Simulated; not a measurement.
Q: Db3+, 102 electrons, occupied as [Hg] 5f14 6p5 6d2 6f1 (not the ground configuration). All-electron calculation, Dirac Kohn-Sham, XLYP, spin-unpolarised, spherical densities, point nucleus; open shells fill j = l - 1/2 first. Program: a radial shooting solver on a logarithmic mesh with Libxc functionals. Some entries of the table are withheld. Estimate them.

orbital,occ.,eigenvalue (eV),<r> (bohr)
1s1/2,2,-161870.8,0.01100
2s1/2,2,-31920.51,0.04529
2p1/2,2,-30872.87,0.03588
2p3/2,4,-23276.87,0.04810
3s1/2,2,(1),0.1191
3p1/2,2,-7939.316,0.1110
3p3/2,4,-6129.179,0.1328
3d3/2,4,-5441.657,0.1136
3d5/2,6,-5109.765,0.1197
4s1/2,2,-2329.701,0.2564
4p1/2,2,-2112.089,0.2530
4p3/2,4,-1610.051,0.2937
4d3/2,4,-1282.493,0.2862
4d5/2,6,-1196.611,0.2974
4f5/2,6,-765.1750,0.2782
4f7/2,8,-740.6510,0.2835
5s1/2,2,-584.4153,0.5149
5p1/2,2,-492.4768,0.5281
5p3/2,4,-356.6771,0.6119
5d3/2,4,-226.1503,0.6598
5d5/2,6,-206.4457,0.6871
6s1/2,2,-117.6737,1.104
6p1/2,2,-88.4121,1.206
6p3/2,3,-64.7268,1.447
5f5/2,6,-58.9712,0.8795
5f7/2,8,-55.5973,0.9037
6d3/2,2,-33.1277,1.921
7s1/2,0,-32.0682,2.550
6d5/2,0,-31.2557,2.017
7p1/2,0,-25.0731,(2)
7p3/2,0,-21.1665,(3)
6f5/2,1,-12.0107,4.055
6f7/2,0,-11.9207,4.102

A: 
(1) 3s1/2 eigenvalue (eV): -8408.163
(2) 7p1/2 <r> (bohr): 2.919
(3) 7p3/2 <r> (bohr): 3.381

Cost: the calculation behind this took 0.35 s of wall time on one thread (processor not recorded).
